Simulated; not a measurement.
Values are calculated unless marked as measured or tabulated.
Species: the potassium ion K2+. Configuration: [Ne] 3s2 3p5 (the NIST ground configuration).

Code: a radial shooting solver on a logarithmic mesh with Libxc functionals. Model: non-relativistic Kohn-Sham, Tao-Mo meta-GGA, spin-polarised, spherical densities, point nucleus; open shells are filled with parallel spins first; meta-GGA in the generalised Kohn-Sham scheme.

Energy parts (eV):
part                      energy
total                 -16284.316
kinetic                16269.287
electron-nucleus      -38272.599
Hartree                 6607.230
exchange-correlation    -888.234

Orbitals (lengths in bohr, moments of r in powers of bohr; <r^-3> diverges for s and p1/2):
orbital  occ.  eigenvalue (eV)  <r^-3>
1s up       1        -3538.045       -
1s down     1        -3537.787       -
2s up       1        -376.1790       -
2s down     1        -376.0540       -
2p up       3        -303.6468   151.8
2p down     3        -303.3458   151.7
3s up       1         -57.2015       -
3s down     1         -55.7672       -
3p up       3         -39.8749   15.44
3p down     2         -38.5555   15.26
3d up       0         -15.3045  0.9470
3d down     0         -14.3633  0.9045

The highest occupied level is 3p down at -38.555 eV. The electron density at the nucleus is 4549 e/bohr^3. The spin density at the nucleus is 0.1905 e/bohr^3 (1s -0.1355, 2s 0.1761, 3s 0.1499), a Fermi contact field of 9.99 T. The density falls to 0.001 e/bohr^3 at r = 3.08 bohr. Virial ratio -V/T = 2.00092. Summed over all electrons, <r^2> = 15.58 bohr^2, which gives a Langevin (diamagnetic) susceptibility term of -12.3 x 10^-6 cm^3/mol. Spin moment in Bohr magnetons: 1. For comparison, the ionisation energy in NIST's Atomic Spectra Database is 45.803 eV (semi-empirical). In exact Kohn-Sham theory the highest level is minus the ionisation energy, but local and semilocal functionals leave it too shallow, through self-interaction and a potential that decays too fast; potentials with the right tail come closer.

Timing: the run behind this took 0.12 s (wall time) on one thread (processor not recorded).
